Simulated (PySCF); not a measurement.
Isomers of C5H9NO, one conformer each; single-point electronic energies without zero-point terms and without any empirical dispersion term.

Computed with PySCF at wB97X-D/pcSseg-2, non-relativistic, each on one gas-phase PBE0-D3(BJ)/def2-TZVP geometry that isn't relaxed in the solvent. The solvent is an IEF-PCM continuum (cavity from Bondi-type radii × 1.2). Only the electrostatic response of the medium enters.

```tsv
isomer	relative energy, gas (kJ/mol)	dipole (D)
`C1(=O)NCCCC1`	0.0	4.41
`CN1CCCC1=O`	15.6	4.10
`CC(C)(C)N=C=O`	35.4	3.16
`O=CN1CCCC1`	46.3	4.66
`C=CC(=O)N(C)C`	122.7	3.71
`O=C/C=C/N(C)C`	151.8	5.82
```

Q: How do the relative energies look in chloroform (ε = 4.711)?

A: 
| isomer | relative energy, solvent (kJ/mol) | E(solvent) − E(gas) (kJ/mol) | dipole in solvent (D) |
| --- | --- | --- | --- |
| `C1(=O)NCCCC1` | 0.0 | -27.3 | 5.43 |
| `CN1CCCC1=O` | 19.9 | -22.9 | 5.14 |
| `CC(C)(C)N=C=O` | 50.9 | -11.8 | 3.77 |
| `O=CN1CCCC1` | 49.2 | -24.4 | 5.69 |
| `C=CC(=O)N(C)C` | 128.1 | -21.9 | 4.74 |
| `O=C/C=C/N(C)C` | 150.5 | -28.6 | 7.25 |

The lowest stays, but the order above it changes. Conformers: `[O:1]=[C:2]1[CH2:3][CH2:4][CH2:5][CH2:6][NH:7]1` with O1–C2–C3–C4 161°, C2–C3–C4–C5 47°, C3–C4–C5–C6 -62°, C4–C5–C6–N7 50°; `[CH3:1][N:2]1[CH2:3][CH2:4][CH2:5][C:6]1=[O:7]` with C1–N2–C3–C4 172°, N2–C3–C4–C5 26°, C3–C4–C5–C6 -24°, C4–C5–C6–O7 -167°; `[O:1]=[CH:2][N:3]1[CH2:4][CH2:5][CH2:6][CH2:7]1` with O1–C2–N3–C4 -1°, C2–N3–C4–C5 176°, N3–C4–C5–C6 28°, C4–C5–C6–C7 -39°, C5–C6–C7–N3 34°; `[CH2:1]=[CH:2][C:3](=[O:4])[N:5]([CH3:6])[CH3:7]` with C1–C2–C3–O4 8°, C2–C3–N5–C6 3°; `[CH3:1][N:2]([CH3:3])/[CH:4]=[CH:5]/[CH:6]=[O:7]` with C4–C5–C6–O7 1°. `O=C/C=C/N(C)C` gains most from the continuum, and it has the largest gas-phase dipole. The gains span 16.8 kJ/mol, the gas-phase energies 151.8 kJ/mol.

Cost: 12 timed runs behind this (wB97X-D/pcSseg-2 NMR shielding; inputs of 16 atoms) needed 63 s to 1.9 min of wall time each (median 93 s), on one thread of various AMD EPYC, Arm Neoverse and Intel Xeon processors. The hosts were shared with other jobs, which can slow a run.
